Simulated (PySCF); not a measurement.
Order these species by their calculated properties.

All species are isolated and taken at one optimised geometry (atoms past krypton carry core potentials, spin–orbit coupling is left out); the electronic structure was computed with PySCF and density fitting.

Dipoles, sizes and rotational constants follow the conformer. The torsions of the flexible species, by atom-mapped SMILES:
- `[SiH3:1][O:2][C:3]1=[CH:4][CH:5]=[CH:6][CH2:7]1`: Si1–O2–C3–C4 180°
- `[CH2:1]=[C:2]([CH2:3][F:4])[C@@H:5]([CH3:6])[CH2:7][CH3:8]`: C1–C2–C3–F4 -1°, C1–C2–C5–C6 114°, C2–C5–C7–C8 57°
- `[CH3:1][C:2]([CH3:3])([CH3:4])[C@@H:5]1[CH2:6][C@@H:7]1[F:8]`: C1–C2–C5–C6 21°
- `[CH3:1][CH2:2][CH2:3]/[C:4]([CH3:5])=[CH:6]/[CH2:7][F:8]`: C1–C2–C3–C4 177°, C2–C3–C4–C5 63°, C4–C6–C7–F8 132°
- `[CH:1]#[C:2][C:3](=[CH2:4])[CH2:5][O:6][SiH3:7]`: C2–C3–C5–O6 180°, C3–C5–O6–Si7 173°
- `[CH3:1][C:2]#[C:3]/[CH:4]=[CH:5]\[O:6][SiH3:7]`: C4–C5–O6–Si7 0°
- `[CH2:1]=[CH:2][C:3]#[C:4][SiH2:5][O:6][CH3:7]`: C4–Si5–O6–C7 -56°

Question: Rank by lowest triplet excitation (Tamm–Dancoff), lowest first (TDA wB97X-D/def2-SVPD at PBE0-D3(BJ)/def2-SVP geometries).
A. `CC(C)(C)[C@@H]1C[C@@H]1F`
B. `C=C(CF)[C@@H](C)CC`
C. `C#CC(=C)CO[SiH3]`
D. `CCC/C(C)=C/CF`
E. `[SiH3]OC1=CC=CC1`

Answer: E (2.98 eV), C (3.60 eV), D (4.32 eV), B (4.47 eV), A (7.57 eV).

Give the two extremes of that set in kJ/mol.

`[SiH3]OC1=CC=CC1`: 288 kJ/mol; `CC(C)(C)[C@@H]1C[C@@H]1F`: 730 kJ/mol.

Question: Rank by electronic spatial extent ⟨r²⟩ about the centre of nuclear charge, highest first (wB97X-D/def2-SVPD at PBE0-D3(BJ)/def2-SVP geometries).
A. `C#CC(=C)CO[SiH3]`
B. `CC(C)(C)[C@@H]1C[C@@H]1F`
C. `CC#C/C=C\O[SiH3]`
D. `[SiH3]OC1=CC=CC1`

Answer: A (1346 bohr²), C (1142 bohr²), D (1065 bohr²), B (1013 bohr²).

Give the two extremes of that set in Å².

`CC(C)(C)[C@@H]1C[C@@H]1F`: 284 Å²; `C#CC(=C)CO[SiH3]`: 377 Å².

Question: Rank by lowest singlet excitation, highest first (TDDFT wB97X-D/def2-SVPD at PBE0-D3(BJ)/def2-SVP geometries).
A. `C=C(CF)[C@@H](C)CC`
B. `C(F)/C=C(/CCC)C`
C. `[SiH3]OC1=CC=CC1`
D. `CC(C)(C)[C@@H]1C[C@@H]1F`
E. `C=CC#C[SiH2]OC`
F. `[Be]([I])[I]`
G. `CC#C/C=C\O[SiH3]`

Answer: D (7.77 eV), A (7.24 eV), B (6.95 eV), F (5.74 eV), G (5.27 eV), E (5.14 eV), C (4.75 eV).

Give the two extremes of that set as wavelengths.

`[SiH3]OC1=CC=CC1`: 261 nm; `CC(C)(C)[C@@H]1C[C@@H]1F`: 160 nm.

Question: Rank by static isotropic polarisability, lowest first (wB97X-D/def2-SVPD at PBE0-D3(BJ)/def2-SVP geometries).
A. `[I][Be][I]`
B. `C=CC#C[SiH2]OC`
C. `CCC/C(C)=C/CF`
D. `C#CC(=C)CO[SiH3]`
E. `CC(C)(C)[C@@H]1C[C@@H]1F`

Answer: E (82.6 au), A (86.8 au), C (89.2 au), D (91.9 au), B (95.9 au).

Question: Rank by HOMO–LUMO gap, lowest first (wB97X-D/def2-SVPD at PBE0-D3(BJ)/def2-SVP geometries).
A. `C=C(CF)[C@@H](C)CC`
B. `[I][Be][I]`
C. `[SiH3]OC1=CC=CC1`
D. `C#CC(=C)CO[SiH3]`
E. `C(CC)/C(C)=C/CF`
F. `CC(C)(C)[C@@H]1C[C@@H]1F`
G. `C=CC#C[SiH2]OC`

Answer: C (8.99 eV), G (9.34 eV), D (9.79 eV), B (10.30 eV), E (10.86 eV), A (11.20 eV), F (12.05 eV).

By how much do the two ends of that ranking differ?

By 3.06 eV, between `CC(C)(C)[C@@H]1C[C@@H]1F` and `[SiH3]OC1=CC=CC1`.

Question: Rank by vertical ionisation energy, highest first (ΔSCF wB97X-D/def2-SVPD at PBE0-D3(BJ)/def2-SVP geometries).
A. `CC#C/C=C\O[SiH3]`
B. `C=C(CF)[C@@H](C)CC`
C. `C=CC#C[SiH2]OC`
D. `[I][Be][I]`

Answer: D (10.07 eV), B (9.31 eV), C (9.19 eV), A (8.14 eV).

Time and hardware: 8 timed runs behind this (TDDFT wB97X-D/def2-SVPD; inputs of 3 to 21 atoms) needed 8.8 s to 9.1 min of wall time each (median 2.7 min), on one thread of various AMD EPYC, Arm Neoverse and Intel Xeon processors (where recorded). Some hosts were shared, so the times are rough.
